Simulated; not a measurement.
Problem. Species: Pa VII. Configuration: [Hg] 6p5. All-electron calculation, non-relativistic Kohn-Sham, LB94 model potential, spin-polarised, spherical densities, point nucleus; open shells are filled with parallel spins first (spin-orbit coupling, left out, can overturn this in heavy ions); relativity is left out, which matters for an element this heavy. Program: a radial shooting solver on a logarithmic mesh with Libxc functionals. Some entries of the table are withheld. Estimate them.

orbital,occ.,eigenvalue (hartree),<r^2> (bohr^2),<1/r> (bohr^-1)
1s up,1,-3619.857,0.0003683,90.48
1s down,1,-3619.857,0.0003683,90.48
2s up,1,-629.1825,0.005659,21.45
2s down,1,-629.1815,0.005659,21.45
2p up,3,-608.8528,0.004154,21.51
2p down,3,-608.8513,0.004154,21.51
3s up,1,-160.3517,0.03413,8.435
3s down,1,-160.3506,0.03413,8.435
3p up,3,-150.3584,0.03115,8.404
3p down,3,-150.3572,0.03115,8.404
3d up,5,-131.6185,0.02359,8.356
3d down,5,-131.6175,0.02359,8.356
4s up,1,-42.42592,0.1548,3.795
4s down,1,-42.42493,0.1548,3.794
4p up,3,-37.82247,0.1555,3.721
4p down,3,-37.82149,0.1555,3.721
4d up,5,-29.23548,0.1548,3.574
4d down,5,-29.23464,0.1548,3.574
4f up,7,-17.37350,0.1470,3.340
4f down,7,-17.37263,0.1470,3.340
5s up,1,-11.44205,0.6551,1.765
5s down,1,-11.44011,0.6557,1.765
5p up,3,-9.67413,0.7147,1.678
5p down,3,-9.67329,0.7155,1.677
5d down,5,-6.58804,0.8866,1.485
5d up,5,-6.58608,0.8853,1.487
6s up,1,-3.81248,(1),0.8199
6s down,1,-3.81054,(2),0.8241
6p up,3,-3.24521,(3),0.7490
6p down,2,-3.23865,(4),0.7533
5f down,0,-3.07013,1.592,1.098
5f up,0,-3.06590,1.600,1.097
7s up,0,-1.91095,9.428,0.4483
7s down,0,-1.90182,9.459,0.4467

Solution. 
(1) 6s up <r^2> (bohr^2): 2.814
(2) 6s down <r^2> (bohr^2): 2.795
(3) 6p up <r^2> (bohr^2): 3.329
(4) 6p down <r^2> (bohr^2): 3.306

Run time: the calculation behind this took 0.27 s on one thread (processor not recorded).
